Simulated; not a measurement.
`O[CH2][Ga]([OH])[OH]` + H₂ → `[OH][GaH][OH]` + CH₃OH  (hydrogenolysis of a Ga–C bond)

Calculated with an electronic-structure code (gas phase, PBE0-D4/def2-TZVP geometries, no zero-point term in ΔE). CCSD(T)/CBS is the MP2 limit (def2-TZVPP, def2-QZVPP) plus CCSD(T) − MP2 in def2-TZVPP, frozen cores. This one scheme is used for every species. For Ga outer-core shells are correlated without core-valence functions, which leaves a few kJ/mol of doubt a bond. Scalar relativity is left out up to krypton. Each species was taken in one conformer, which may not be the lowest.

```
               species  CCSD(T)/CBS(def2) energy (Eh)
`O[CH2][Ga]([OH])[OH]`                    -2190.57749
                    H₂                       -1.17544
       `[OH][GaH][OH]`                    -2076.15156
                 CH₃OH                     -115.61712
```

Work out ΔE.

ΔE = (-2076.15156) + (-115.61712) − (-2190.57749) − (-1.17544) = -0.01575 Eh = -41.4 kJ/mol.

What do rigid-rotor, harmonic-oscillator terms from PBE0-D4/def2-TZVP frequencies (298.15 K, 1 bar) make of the CCSD(T)/CBS value? (An estimate is asked.)

The program gave: ΔZPE = +17.3 kJ/mol, ΔH = -29.7 kJ/mol, ΔS = 32 J/(mol·K), ΔG = -39.1 kJ/mol. Modes under 50 cm⁻¹ make the entropy rough.

Largest T1 diagnostic among the species: 0.015.

At CCSD(T), def2-SVP lies −11.6 kJ/mol from the extrapolated value and def2-TZVPP −3.6 kJ/mol. The D4 term adds +9.2 kJ/mol with B3LYP and +5.0 kJ/mol with PBE0; it sums over pairs of atoms, weighted by their polarisabilities, and B3LYP, whose exchange is more repulsive, gets the larger term.

B3LYP here is the variant with VWN-RPA as its local correlation; programs differ in this.

Wall times of runs on species here (2 to 10 atoms): CCSD(T)/def2-SVP single point (4 runs), 0.1 to 11 s each on 2 to 4 threads; PBE0-D4/def2-TZVP relaxation (4 runs), 0.15 to 55 s each on 2 to 4 threads; MP2/def2-QZVPP single point (2 runs), 5.5 to 26 s each on 4 threads; CCSD(T)/def2-QZVPP single point (2 runs), 0.15 to 87 s each on 2 threads. They ran on Arm Neoverse V1 or Arm Neoverse V2 (where recorded). Some hosts were shared, and the program was a development build.
